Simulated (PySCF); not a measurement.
Method: PBE-D3(BJ)/def2-TZVP // M06-2X/def2-TZVP run with PySCF. Gas-phase values, no solvent. One relaxed conformer stands for a flexible species; it need not be the lowest. Delta-SCF ions had no search for a lower state. Excitations are Tamm–Dancoff values on a coarser integration grid. The basis has no diffuse functions, so Rydberg states are missing or too high.

Reference species (SMILES): `C(#C)CO` (neutral, multiplicity 1).

* **S1 excitation (TDA)**: 5.99 eV
* **S1 oscillator strength**: 0.006
* **vertical ionisation energy (Delta-SCF)**: 9.86 eV

After one change: the S1 excitation (TDA) falls by 0.98 eV; the S1 oscillator strength is nearly the same; the vertical ionisation energy (Delta-SCF) decreases by 0.19 eV.

**Question.** What was changed between the two runs? The new species is one of these.
A. `OC1=CC1` (H–O–C–C torsion 180°)
B. `CC1=CO1`
C. `OC1C=C1` (H–O–C–C torsion 97°)
D. `C=C1CO1`

**Answer.** C, `OC1C=C1` (H–O–C–C torsion 97°)
